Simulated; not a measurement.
O6+, 2 electrons, occupied as 1s1.5 2p0.5 (fractional occupations, a model configuration).

Calculated with a radial shooting solver on a logarithmic mesh with Libxc functionals: Dirac Kohn-Sham, XLYP, spin-unpolarised, spherical densities, point nucleus; open shells fill j = l - 1/2 first.

Energy parts (hartree):
part                      energy
total                  -48.76641
kinetic                 48.80084
electron-nucleus      -100.72906
Hartree                  6.88507
exchange-correlation    -3.72326

Orbitals (lengths in bohr, moments of r in powers of bohr):
1s1/2: occ. 1.5; eigenvalue (hartree) -26.78236; <r> 0.1936
2p1/2: occ. 0.5; eigenvalue (hartree) -5.37965; <r> 0.7318
2p3/2: occ. 0; eigenvalue (hartree) -5.37541; <r> 0.7325

The highest occupied level is 2p1/2 at -146.39 eV. The density falls to 0.001 e/bohr^3 at r = 1.64 bohr.

Run on one thread of a shared host, so times are rough (AMD EPYC 7R43 64-Core Processor): 0.04 s of CPU time, 0.04 s wall, 13 iterations on 2476 mesh points.
